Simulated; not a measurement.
Cost and result for the atomization energy of CH7BOSi2, SMILES `B1C[SiH2][SiH2]O1` (12 atoms, 12 bonds).

Cartesian coordinates in Å:
```
B -1.024 0.991 -0.620
C -1.012 -0.591 -0.664
Si 0.617 -1.230 0.047
Si 1.115 0.865 0.963
O -0.123 1.663 0.144
H -1.828 1.649 -1.223
H -1.833 -0.922 -0.010
H -1.257 -0.982 -1.655
H 1.575 -1.639 -1.016
H 0.468 -2.354 1.010
H 0.902 1.035 2.425
H 2.401 1.514 0.600
```

Charge 0, multiplicity 1. Geometry: relaxed with PBE0-D4/def2-TZVP. Program: an electronic-structure code. All runs use 4 threads of an Arm Neoverse V2 on a shared host. Times are those of one run each, without the atoms' runs, and a repeat can differ threefold. Electronic energies, without spin–orbit coupling; frozen cores. CCSD(T)/CBS adds CCSD(T) − MP2 in def2-TZVPP to the MP2 limit, and its time is that of the two runs behind it. T1 = 0.014. B3LYP takes the VWN-RPA correlation (the form of Gaussian; ORCA's B3LYP/G).

CCSD(T)/CBS is a level of theory with its own doubt, some kJ/mol a heavy atom from the limit and from the frozen cores, so smaller differences don't rank the functionals.

```json
{"level": "PBE-D4/def2-TZVPP (with forces)", "functions": "275", "wall time": "2.6 s", "atomization (kJ/mol)": "4463.5", "difference from CCSD(T)/CBS": "33.6", "per bond": "2.8"}
{"level": "PBE0-D4/def2-TZVPP", "functions": "275", "wall time": "3 s", "atomization (kJ/mol)": "4424.3", "difference from CCSD(T)/CBS": "-5.6", "per bond": "-0.5"}
{"level": "r2SCAN-D4/def2-TZVPP (with forces)", "functions": "275", "wall time": "4.7 s", "atomization (kJ/mol)": "4454.0", "difference from CCSD(T)/CBS": "24.1", "per bond": "2.0"}
{"level": "B3LYP-D4/def2-TZVPP (with forces)", "functions": "275", "wall time": "5 s", "atomization (kJ/mol)": "4429.5", "difference from CCSD(T)/CBS": "-0.4", "per bond": "0.0"}
{"level": "B2PLYP/def2-TZVPP", "functions": "275", "wall time": "6 s", "atomization (kJ/mol)": "4381.5", "difference from CCSD(T)/CBS": "-48.4", "per bond": "-4.0"}
{"level": "ωB97X-V/def2-TZVPP", "functions": "275", "wall time": "8.5 s", "atomization (kJ/mol)": "4461.1", "difference from CCSD(T)/CBS": "31.2", "per bond": "2.6"}
{"level": "ωB97M-V/def2-TZVPP (with forces)", "functions": "275", "wall time": "12 s", "atomization (kJ/mol)": "4447.7", "difference from CCSD(T)/CBS": "17.8", "per bond": "1.5"}
{"level": "MP2/def2-QZVPP", "functions": "521", "wall time": "24 s", "atomization (kJ/mol)": "4438.4", "difference from CCSD(T)/CBS": "8.5", "per bond": "0.7"}
{"level": "CCSD(T)/def2-TZVPP", "functions": "275", "wall time": "2.5 min", "atomization (kJ/mol)": "4320.5", "difference from CCSD(T)/CBS": "-109.4", "per bond": "-9.1"}
{"level": "CCSD(T)/CBS(def2)", "functions": "–", "wall time": "2.9 min", "atomization (kJ/mol)": "4429.9", "difference from CCSD(T)/CBS": "0.0", "per bond": "0.0"}
```

In def2-TZVPP, CCSD(T) changes the Hartree–Fock value by +942.4 kJ/mol (the triples alone add +53.7 kJ/mol) and MP2 changes it by +995.0 kJ/mol; breaking electron pairs costs correlation energy, which Hartree–Fock lacks. The D4 term adds +47.7 kJ/mol with B3LYP and +24.9 kJ/mol with PBE0; it sums over pairs of atoms, weighted by their polarisabilities, and B3LYP, whose exchange is more repulsive, gets the larger term. From PBE to PBE0 (25 % exact exchange), in def2-TZVPP and without D4, the atomization energy moves by −34.7 kJ/mol: exact exchange takes away binding that semilocal exchange gives to molecules.
